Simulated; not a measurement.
Ac80+, configuration [He] 2s2 2p5. Method: non-relativistic Kohn-Sham, LDA (Slater exchange, Perdew-Wang correlation), spin-unpolarised, spherical densities, point nucleus; relativity is left out, which matters for an element this heavy; computed with a radial shooting solver on a logarithmic mesh with Libxc functionals.

Normalised radial functions P(r) = r R(r), r in bohr:

```
   r/bohr * 3s, o 3p (the largest magnitude, 2.91, reaches the edge; | marks zero, & curves that meet)
0.0006317                             o *
0.0007009                             o *
 0.000784                             o *
0.0008699                             o *
 0.000973                             o  *
  0.00108                             o  *
 0.001208                             o  *
  0.00134                             o  *
 0.001499                             o   *
 0.001663                             o   *
  0.00186                             o   *
 0.002064                             o    *
 0.002309                             o    *
 0.002562                             o     *
 0.002865                             |o    *
 0.003179                             |o     *
 0.003556                             |o     *
 0.003946                             |o      *
 0.004413                             |o      *
 0.004897                             |o       *
 0.005477                             | o      *
 0.006078                             | o      *
 0.006798                             |  o      *
 0.007543                             |  o      *
 0.008437                             |   o     *
 0.009362                             |   o     *
  0.01047                             |    o    *
  0.01162                             |     o  *
    0.013                             |      o*
  0.01442                             |      *o
  0.01613                             |     *  o
   0.0179                             |   *      o
  0.02002                             | *         o
  0.02221                            *|            o
  0.02484                          *  |              o
  0.02757                       *     |               o
  0.03083                    *        |               o
  0.03421                 *           |                o
  0.03827               *             |                o
  0.04246             *               |               o
   0.0475             *               |             o
   0.0527             *               |           o
  0.05895               *             |       o
  0.06541                  *          |   o
  0.07316                      *    o |
  0.08118                      o     *|
   0.0908                o            |    *
   0.1007           o                 |           *
   0.1127       o                     |                 *
    0.125    o                        |                      *
   0.1399  o                          |                         *
   0.1552   o                         |                          *
   0.1736     o                       |                         *
   0.1926        o                    |                      *
   0.2154            o                |                  *
    0.239                 o           |             *
   0.2674                     o       |         *
   0.2967                        o    |     *
   0.3318                          o  |  *
   0.3682                           o | *
   0.4118                            o|*
    0.457                             &
   0.5111                             &
```

3s (empty): eigenvalue -10198.6 eV, 2 radial nodes at r = 0.0217, 0.0829 bohr, <r> = 0.161 bohr, 90 % of the charge inside 0.232 bohr. 3p (empty): eigenvalue -10065.0 eV, 1 radial node at r = 0.0709 bohr, <r> = 0.150 bohr, 90 % of the charge inside 0.221 bohr.

Cost: the run behind this took 0.05 s (wall time) on one thread (processor not recorded).
